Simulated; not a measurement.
The numbers below are computed, except where a source is named.
Co4+, configuration [Ar] 3d5. Code: a radial shooting solver on a logarithmic mesh with Libxc functionals. Model: Dirac Kohn-Sham, Wu-Cohen GGA, spin-unpolarised, spherical densities, point nucleus; open shells fill j = l - 1/2 first.

Unscreened Slater integrals over Kohn-Sham orbitals (cm^-1). Large and small components are both included.

F0(3d5/2,3d5/2): 229080
F2(3d5/2,3d5/2): 108670
F4(3d5/2,3d5/2): 68154
F0(3d5/2,3d3/2): 229490
F2(3d5/2,3d3/2): 108840
G2(3d5/2,3d3/2): 108740
G4(3d5/2,3d3/2): 68195
F0(3d5/2,3p3/2): 237930
F2(3d5/2,3p3/2): 114300
G1(3d5/2,3p3/2): 140510
G3(3d5/2,3p3/2): 86189
F0(3d5/2,3p1/2): 239170
G3(3d5/2,3p1/2): 86667
F0(3d3/2,3d3/2): 229890
F2(3d3/2,3d3/2): 109020
F0(3d3/2,3p3/2): 238360
F2(3d3/2,3p3/2): 114460
G1(3d3/2,3p3/2): 140620
G3(3d3/2,3p3/2): 86260
F0(3d3/2,3p1/2): 239610
G1(3d3/2,3p1/2): 141700
F0(3p3/2,3p3/2): 249330
F2(3p3/2,3p3/2): 125160
F0(3p3/2,3p1/2): 250680
G2(3p3/2,3p1/2): 125710
F0(3p1/2,3p1/2): 252050

Timing: the calculation behind this took 0.07 s of wall time on one thread (processor not recorded).
